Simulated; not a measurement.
`[SiH3][O][GaH2]` + `CB(C)CO` → `C[B]([GaH2])CO` + `CO[SiH3]`  (redistribution)

Calculated with an electronic-structure code (gas phase, PBE0-D4/def2-TZVP geometries, no zero-point term in ΔE). CBS: MP2 limit from def2 TZ/QZ plus the TZ coupled-cluster correction, frozen cores. Functionals use def2-TZVPP. B3LYP here is the variant with VWN-RPA as its local correlation; programs differ in this. For Ga outer-core shells are correlated without core-valence functions, which leaves a few kJ/mol of doubt a bond. Scalar relativity is left out up to krypton. Each species was taken in one conformer, which may not be the lowest. Close contacts that the SMILES don't draw, and that count in the energies: O···Ga 2.33 Å in `C[B]([GaH2])CO`.

```
             level  ΔE (kJ/mol)  difference from CCSD(T)/CBS
         r2SCAN-D4        186.4                          1.0
           PBE0-D4        178.7                         -6.7
          B3LYP-D4        183.8                         -1.6
           ωB97X-V        183.3                         -2.1
           ωB97M-V        184.6                         -0.8
               PBE        175.0                        -10.4
            r2SCAN        186.5                          1.1
             B3LYP        186.1                          0.7
     HF/def2-TZVPP        197.6                         12.2
    MP2/def2-TZVPP        196.2                         10.8
SCS-MP2/def2-TZVPP        193.6                          8.2
   CCSD/def2-TZVPP        187.4                          2.0
     HF/def2-QZVPP        200.5                         15.1
    MP2/def2-QZVPP        196.9                         11.5
     MP2/CBS(def2)        195.7                         10.3
    CCSD/CBS(def2)        186.9                          1.5
       CCSD(T)/CBS        185.4                            0
```

Largest T1 diagnostic among the species: 0.014.

From PBE to PBE0 (25 % exact exchange), in def2-TZVPP and without D4, ΔE moves by +4.7 kJ/mol.

CCSD(T)/CBS has its own doubt, a few kJ/mol and more with outer-core shells, so smaller differences from it don't rank the levels.

Wall-clock times of runs on species here (8 to 14 atoms): PBE0-D4/def2-TZVPP single point (4 runs), 1.8 to 4.8 s each on 2 to 4 threads, plus one NVIDIA H100 GPU for one of the runs; PBE0-D4/def2-TZVP vibrational analysis (3 runs), 48 to 89 s each on 2 to 4 threads, plus one NVIDIA H100 GPU for one of the runs. They ran on various AMD EPYC and Arm Neoverse processors (where recorded). Some hosts and some GPUs were shared, so the times are rough. The program was a development build.
